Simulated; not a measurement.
`BN[CH2][GaH2]` + `[F][InH2]` → `[BH2][InH][F]` + `N[CH2][GaH2]`  (formal exchange of groups at a B–N bond)

Gas-phase electronic energies from the program, PBE0-D4/def2-TZVP geometries. CCSD(T)/CBS is the MP2 limit (def2-TZVPP, def2-QZVPP) plus CCSD(T) − MP2 in def2-TZVPP, frozen cores. Functionals use def2-TZVPP. B3LYP here is the variant with VWN-RPA as its local correlation; programs differ in this. HSE06 is defined as in plane-wave codes. Elements past krypton have def2 core potentials. For Ga, In outer-core shells are correlated without core-valence functions, which leaves a few kJ/mol of doubt a bond. Scalar relativity is left out up to krypton. Each species was taken in one conformer, which may not be the lowest.

`BN[CH2][GaH2]`:

Z-matrix (Å, degrees):
```
C
N 1 1.450
Ga 1 1.988 2 115.0
H 1 1.099 2 111.0 3 123.4
H 1 1.094 2 108.3 3 -121.2
B 2 1.383 1 127.1 3 120.9
H 2 1.009 1 114.1 3 -56.6
H 3 1.573 1 119.0 2 13.1
H 3 1.572 1 120.1 2 -168.0
H 6 1.197 2 118.8 1 -178.6
H 6 1.199 2 118.9 1 1.1
```

`[F][InH2]`:

```xyz
4

F     0.017   -1.715   -0.427
In   -0.002    0.188    0.047
H     0.455    1.137   -1.291
H    -0.470    0.390    1.671
```

`[BH2][InH][F]`:

```xyz
6

B    -0.291   -1.062   -0.603
In   -0.033    0.859    0.518
F     1.894    1.286    0.559
H    -0.253   -2.113   -0.038
H    -0.447   -1.067   -1.787
H    -0.870    2.097    1.352
```

`N[CH2][GaH2]`:

Z-matrix (Å, degrees):
```
C
Ga 1 1.977
N 1 1.457 2 112.4
H 1 1.105 2 107.6 3 127.7
H 1 1.096 2 106.7 3 -119.7
H 2 1.575 1 119.4 3 -18.4
H 2 1.573 1 120.6 3 163.5
H 3 1.013 1 111.7 2 172.0
H 3 1.011 1 111.6 2 52.0
```

```json
{"level": "LDA (SPW92)", "ΔE (kJ/mol)": "188.7", "difference from CCSD(T)/CBS": "27.0"}
{"level": "PBE-D4", "ΔE (kJ/mol)": "170.5", "difference from CCSD(T)/CBS": "8.8"}
{"level": "revPBE-D4", "ΔE (kJ/mol)": "168.9", "difference from CCSD(T)/CBS": "7.2"}
{"level": "BLYP-D4", "ΔE (kJ/mol)": "173.0", "difference from CCSD(T)/CBS": "11.3"}
{"level": "r2SCAN-D4", "ΔE (kJ/mol)": "171.2", "difference from CCSD(T)/CBS": "9.5"}
{"level": "B97M-V", "ΔE (kJ/mol)": "175.5", "difference from CCSD(T)/CBS": "13.8"}
{"level": "PBE0-D4", "ΔE (kJ/mol)": "167.6", "difference from CCSD(T)/CBS": "5.9"}
{"level": "B3LYP-D4", "ΔE (kJ/mol)": "171.2", "difference from CCSD(T)/CBS": "9.5"}
{"level": "r2SCANh-D4", "ΔE (kJ/mol)": "170.4", "difference from CCSD(T)/CBS": "8.7"}
{"level": "r2SCAN0-D4", "ΔE (kJ/mol)": "169.2", "difference from CCSD(T)/CBS": "7.5"}
{"level": "HSE06-D4", "ΔE (kJ/mol)": "167.7", "difference from CCSD(T)/CBS": "6.0"}
{"level": "BHLYP-D4", "ΔE (kJ/mol)": "168.3", "difference from CCSD(T)/CBS": "6.6"}
{"level": "CAM-B3LYP-D4", "ΔE (kJ/mol)": "175.2", "difference from CCSD(T)/CBS": "13.5"}
{"level": "ωB97X-V", "ΔE (kJ/mol)": "164.9", "difference from CCSD(T)/CBS": "3.2"}
{"level": "ωB97M-V", "ΔE (kJ/mol)": "169.4", "difference from CCSD(T)/CBS": "7.7"}
{"level": "PBE-QIDH", "ΔE (kJ/mol)": "166.1", "difference from CCSD(T)/CBS": "4.4"}
{"level": "PBE", "ΔE (kJ/mol)": "168.6", "difference from CCSD(T)/CBS": "6.9"}
{"level": "revPBE", "ΔE (kJ/mol)": "161.5", "difference from CCSD(T)/CBS": "-0.2"}
{"level": "BLYP", "ΔE (kJ/mol)": "168.7", "difference from CCSD(T)/CBS": "7.0"}
{"level": "r2SCAN", "ΔE (kJ/mol)": "170.5", "difference from CCSD(T)/CBS": "8.8"}
{"level": "PBE0", "ΔE (kJ/mol)": "166.0", "difference from CCSD(T)/CBS": "4.3"}
{"level": "B3LYP", "ΔE (kJ/mol)": "168.3", "difference from CCSD(T)/CBS": "6.6"}
{"level": "r2SCAN0", "ΔE (kJ/mol)": "168.5", "difference from CCSD(T)/CBS": "6.8"}
{"level": "HSE06", "ΔE (kJ/mol)": "166.2", "difference from CCSD(T)/CBS": "4.5"}
{"level": "BHLYP", "ΔE (kJ/mol)": "167.1", "difference from CCSD(T)/CBS": "5.4"}
{"level": "CAM-B3LYP", "ΔE (kJ/mol)": "173.6", "difference from CCSD(T)/CBS": "11.9"}
{"level": "LC-ωPBE", "ΔE (kJ/mol)": "167.2", "difference from CCSD(T)/CBS": "5.5"}
{"level": "HF/def2-SVP", "ΔE (kJ/mol)": "167.3", "difference from CCSD(T)/CBS": "5.6"}
{"level": "MP2/def2-SVP", "ΔE (kJ/mol)": "192.5", "difference from CCSD(T)/CBS": "30.8"}
{"level": "CCSD/def2-SVP", "ΔE (kJ/mol)": "183.6", "difference from CCSD(T)/CBS": "21.9"}
{"level": "CCSD(T)/def2-SVP", "ΔE (kJ/mol)": "187.7", "difference from CCSD(T)/CBS": "26.0"}
{"level": "HF/def2-TZVPP", "ΔE (kJ/mol)": "158.1", "difference from CCSD(T)/CBS": "-3.6"}
{"level": "MP2/def2-TZVPP", "ΔE (kJ/mol)": "166.3", "difference from CCSD(T)/CBS": "4.6"}
{"level": "SCS-MP2/def2-TZVPP", "ΔE (kJ/mol)": "164.0", "difference from CCSD(T)/CBS": "2.3"}
{"level": "CCSD/def2-TZVPP", "ΔE (kJ/mol)": "161.7", "difference from CCSD(T)/CBS": "0.0"}
{"level": "CCSD(T)/def2-TZVPP", "ΔE (kJ/mol)": "165.0", "difference from CCSD(T)/CBS": "3.3"}
{"level": "HF/def2-QZVPP", "ΔE (kJ/mol)": "158.1", "difference from CCSD(T)/CBS": "-3.6"}
{"level": "MP2/def2-QZVPP", "ΔE (kJ/mol)": "164.4", "difference from CCSD(T)/CBS": "2.7"}
{"level": "HF/CBS(def2)", "ΔE (kJ/mol)": "158.1", "difference from CCSD(T)/CBS": "-3.6"}
{"level": "CCSD/CBS(def2)", "ΔE (kJ/mol)": "158.5", "difference from CCSD(T)/CBS": "-3.2"}
{"level": "CCSD(T)/CBS", "ΔE (kJ/mol)": "161.7", "difference from CCSD(T)/CBS": "0"}
```

Largest T1 diagnostic among the species: 0.016.

Leaving LDA and LC-ωPBE aside and taking each functional with its dispersion term where it has one, the values spread over 10.6 kJ/mol, from ωB97X-V to B97M-V. LDA lies +20.0 kJ/mol from PBE without D4. In def2-TZVPP, CCSD(T) changes the Hartree–Fock value by +6.9 kJ/mol (the triples alone add +3.3 kJ/mol) and MP2 changes it by +8.2 kJ/mol.

CCSD(T)/CBS has its own doubt, a few kJ/mol and more with outer-core shells, so smaller differences from it don't rank the levels.

Wall-clock times of runs on species here (4 to 11 atoms): HSE06-D4/def2-TZVPP single point, 0.9 s on 2 threads; PBE0-D4/def2-TZVPP single point (4 runs), 0.9 to 3.1 s each on 2 to 4 threads; r2SCANh-D4/def2-TZVPP single point (4 runs), 1.2 to 4.9 s each on 2 to 4 threads; r2SCAN-D4/def2-TZVPP single point (4 runs), 1.4 to 4.9 s each on 2 to 4 threads; PBE0-D4/def2-TZVP relaxation (4 runs), 6 to 43 s each on 2 to 4 threads; PBE0-D4/def2-TZVP vibrational analysis (4 runs), 18 s to 2.3 min each on 2 to 4 threads. They ran on various Arm Neoverse and Intel Xeon processors (where recorded). Some hosts were shared, and the program was a development build.
